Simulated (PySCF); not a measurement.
Here is a job for PySCF.
```python
from pyscf import gto, scf, dft, solvent

mol = gto.M(
    atom='''
C    -0.005783    0.814080    0.003881
C     1.499375    0.645713    0.011974
Cl   -0.816446   -0.780030   -0.008581
H    -0.355827    1.333082    0.895817
H    -0.345282    1.341658   -0.887099
H     1.972005    1.625798    0.019483
H     1.818341    0.096360    0.894178
H     1.828785    0.104853   -0.871640
''',
    basis='6-31g*',
    charge=0,
    spin=0,
    verbose=3,
)

mf = dft.RKS(mol)
mf.xc = 'b3lyp'
mf = mf.PCM()
mf.with_solvent.method = 'IEF-PCM'
mf.with_solvent.eps = 46.826
mf.with_solvent.vdw_scale = 1.4
mf.kernel()
```

Q: What does this run give for the total energy, nuclear repulsion energy, dipole moment?

A: 
The total energy is -539.4234 Eh and the nuclear repulsion energy is 103.2230 Eh. The dipole moment comes out as 2.56 D.
